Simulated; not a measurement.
A made-up structure of C2H5BO, singlet:

C1  (-0.594, -0.052, -0.002)
B2  (0.369, 1.061, -0.488)
C3  (-0.061, -1.381, 0.650)
O4  (0.228, -2.281, -0.111)
H5  (1.455, 0.719, -0.650)
H6  (0.388, 1.834, 0.364)
H7  (-0.011, 1.628, -1.413)
H8  (-1.645, 0.040, -0.108)
H9  (0.046, -1.537, 1.751)
(Å)

It is relaxed with PBE-D4/def2-SVP and then PBE0-D4/def2-TZVP. Atoms count as bonded within 1.22 times the sum of their covalent radii (H–H: 0.88 Å). The end point is not checked to be a true minimum.

Task: Does its bonding change? (Judge from chemistry; the calculation decides.)

Result: Computed: Yes. Formed: C1–H6; broken: B2–H6.

Where it ends: The first stage lowers the energy by 2.68 eV in 20 steps. It ends as C₂H₅BO ([BH2][CH2][CH][O]):
| atom | x (Å) | y (Å) | z (Å) |
| --- | --- | --- | --- |
| C1 | -0.5147 | 0.1418 | 0.0659 |
| B2 | 0.5544 | 0.9579 | -0.7165 |
| C3 | -0.0283 | -1.1736 | 0.5784 |
| O4 | -0.5128 | -2.2340 | 0.2957 |
| H5 | 1.7181 | 0.8047 | -0.4828 |
| H6 | -0.6376 | 0.8104 | 0.9423 |
| H7 | 0.2183 | 1.7860 | -1.5085 |
| H8 | -1.4870 | 0.0514 | -0.4204 |
| H9 | 0.8645 | -1.1136 | 1.2394 |

Labels in which every atom is bracketed show which atoms are joined, not bond orders.

For scale, one of the runs: PBE0-D4/def2-TZVP relaxation, 154 basis functions, launched by `dft run in.yaml --threads 2 --pin off --events-out ev --progress --plain --max-ram 4352MiB`. Hardware: 2 CPU threads of an Arm Neoverse V2, shared host. Wall time about 33 s.
